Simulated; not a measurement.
```yaml
crystal:
  periodic: [false, false, false]
  atoms:
    - {symbol: C, position_ang: [-1.440885, 0.953573, 1.098077]}
    - {symbol: C, position_ang: [-0.633530, 0.187552, 0.831276]}
    - {symbol: B, position_ang: [0.273242, 0.150691, -0.377666]}
    - {symbol: C, position_ang: [1.200888, -1.000911, -0.911913]}
    - {symbol: Cl, position_ang: [0.025540, 1.507503, -1.811323]}
    - {symbol: H, position_ang: [-1.629634, 1.897326, 0.537606]}
    - {symbol: H, position_ang: [-1.899670, 0.910179, 2.114947]}
    - {symbol: H, position_ang: [-0.361336, -0.782035, 1.405343]}
    - {symbol: H, position_ang: [1.651764, -1.504711, -0.117971]}
    - {symbol: H, position_ang: [0.807561, -1.840992, -1.575296]}
    - {symbol: H, position_ang: [2.221901, -0.673786, -1.466919]}
basis:
  gaussian: {orbitals: ANO-RCC-VTZP}
hamiltonian: {xc: {name: HF}}
correlation: {method: mp2, frozen_orbitals: {C: 0}}
scf: {lower_state_search: light}
output: {forces: true}
```

```sh
$ dft run in.yaml --threads 4 --pin off --events-out ev --progress --plain --max-ram 10444MiB
```

Output, abridged:

```
Functional definition: HF
Error: "frozen_orbitals" has no count for B
```

(1) What is wrong with this run?

## Answers

(1) Frozen orbitals are typed for one element alone, and the program wants a count for each. The program refused the input.
